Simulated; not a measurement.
Reactions of `CC(S)BO`.

Computed with an electronic-structure code on PBE0-D4/def2-TZVP structures; ΔE is electronic, products minus reactants. CCSD(T)/CBS adds triple-zeta CCSD(T) − MP2 to the extrapolated MP2 energy (def2 sets, frozen cores). This one scheme is used for every species, atoms too. Functionals use def2-TZVPP. B3LYP here is the variant with VWN-RPA as its local correlation; programs differ in this. Open shells (•) are unrestricted, without spin–orbit coupling. Spin–orbit coupling would lower the free atoms: a little for B, C, O, S. Each species was taken in one conformer, which may not be the lowest.

| reaction | CCSD(T)/CBS(def2) (kJ/mol) |
| --- | --- |
| `CC(S)BO` + CH₄ → `CBO` + `CCS` | 2 |
| `CC(S)BO` → `BOCCS` | 84 |
| `CC(S)BO` + NH₃ → `NBO` + `CCS` | -110 |
| `CC(S)BO` → `COB(C)S` | -77 |
| `CC(S)BO` → B• + 2 C• + 7 H• + O• + S• | ? |
| `CC(S)BO` + `OC#CO` → `OBC#CO` + `CC(O)S` | -97 |
| `CC(S)BO` + CH₃NH₂ → `CNBO` + `CCS` | -118 |
| `CC(S)BO` + `C=COCO` → `OBOCO` + `C=CC(C)S` | ? |
| `CC(S)BO` + H₂ → `CCBO` + H₂S | ? |
| `CC(S)BO` + CH₄ → `CC(C)BO` + H₂S | 9 |

(1) Fill in the missing values. (Estimate.)

Largest T1 diagnostic: 0.015, for `OBC#CO`.

Answers

(1) The calculation gave: `CC(S)BO` → B• + 2 C• + 7 H• + O• + S•: +4569.3 kJ/mol; `CC(S)BO` + `C=COCO` → `OBOCO` + `C=CC(C)S`: -160.7 kJ/mol; `CC(S)BO` + H₂ → `CCBO` + H₂S: -61.1 kJ/mol.

Wall times of runs on species here (2 to 14 atoms): PBE0-D4/def2-TZVPP single point (20 runs), 0.05 to 5.5 s each; PBE0-D4/def2-TZVP vibrational analysis (16 runs), 0.15 s to 4 min each. They ran on 2 to 4 threads of various AMD EPYC, Arm Neoverse and Intel Xeon processors (where recorded). Some hosts were shared, so the times are rough. The program was a development build.
